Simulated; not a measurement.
Computed with an electronic-structure code on PBE0-D4/def2-TZVP structures; ΔE is electronic, products minus reactants. CCSD(T)/CBS is the MP2 limit (def2-TZVPP, def2-QZVPP) plus CCSD(T) − MP2 in def2-TZVPP, frozen cores. This one scheme is used for every species. One conformer a species, not always the lowest.

`CC[Si](N)(N)F` + H₂O → `N[Si](N)(O)F` + `CC`  (formal hydrolysis of the Si–C bond)

```
        species  CCSD/def2-TZVPP energy (Eh)
`CC[Si](N)(N)F`                   -579.74407
            H₂O                    -76.32939
 `N[Si](N)(O)F`                   -576.45891
           `CC`                    -79.66211
```

**Question.** Work out ΔE.

**Answer.** ΔE = (-576.45891) + (-79.66211) − (-579.74407) − (-76.32939) = -0.04756 Eh = -124.9 kJ/mol. CCSD(T)/CBS gives -118.9 kJ/mol.

Largest T1 diagnostic among the species: 0.010.

In def2-TZVPP, CCSD(T) changes the Hartree–Fock value by +25.7 kJ/mol (the triples alone add +3.5 kJ/mol) and MP2 changes it by +25.8 kJ/mol. The D4 term adds +9.4 kJ/mol with B3LYP and +5.7 kJ/mol with PBE0; it sums over pairs of atoms, weighted by their polarisabilities, and B3LYP, whose exchange is more repulsive, gets the larger term. From PBE to PBE0 (25 % exact exchange), in def2-TZVPP and without D4, ΔE moves by −4.2 kJ/mol.

B3LYP here is the variant with VWN-RPA as its local correlation; programs differ in this.

Wall times of runs on species here (3 to 15 atoms): PBE0-D4/def2-TZVPP single point (4 runs), 0.2 to 4 s each on 2 to 4 threads, plus one NVIDIA H100 GPU for one of the runs; CCSD(T)/def2-QZVPP single point (2 runs), 1.4 s to 4.8 min each on 2 threads. They ran on AMD EPYC 7R13 or Arm Neoverse V1 (where recorded). Some hosts and some GPUs were shared, so the times are rough. The program was a development build.
